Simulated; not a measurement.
Input (RI-MP2/def2-TZVPPD):
A basis named .json is the Basis Set Exchange file of that set.

Input:
```yaml
crystal:
  periodic: [false, false, false]
  atoms:
    - {symbol: Si, position_ang: [0.79334715, -0.20873346, 0.74708962]}
    - {symbol: H, position_ang: [1.83118120, -0.48928727, -0.33631969]}
    - {symbol: Cl, position_ang: [-0.76106126, 0.20067975, -0.59546677]}
basis:
  gaussian:
    orbitals: def2-TZVPPD.json
    fitting: {mean_field: def2-universal-jkfit, correlation: def2-TZVPPD-RIFIT.json}
magnetization: {spin_polarized: true, initial_magnetization: 2}
correlation: {method: mp2, electrons: outside_noble_gas}
```

End of the output:

```
integrals: 0.04 GiB planned
274 factors; integrals over basis functions are off by at most 1.4e0 eV
317 factors; integrals over basis functions are off by at most 7.9e-1 eV
mean field: 0.20 GiB planned
mean field evaluation 1: about -20379.9001 eV, gradient 9.0e0 eV
mean field evaluation 2: about -20380.7755 eV, gradient 4.1e0 eV
mean field evaluation 4: about -20381.0854 eV, gradient 9.0e-1 eV
mean field evaluation 8: about -20381.1203 eV, gradient 3.1e-6 eV
mean field -20381.12029327 eV, -748.9923559583 hartree, gradient 3.1e-6 eV, S^2 2.008616; 0 other end points of the search recorded, 0 dependent functions left out
10 core orbitals not correlated
reference -20381.12029327 eV, -748.9923559583 hartree; 7, 5 occupied and 99, 101 virtual orbitals, 317 factors
second order -7.35311681 eV of doubles, -0.00000000 eV of singles
Total energy: -20388.47341008 eV, -749.2625780169 hartree
```
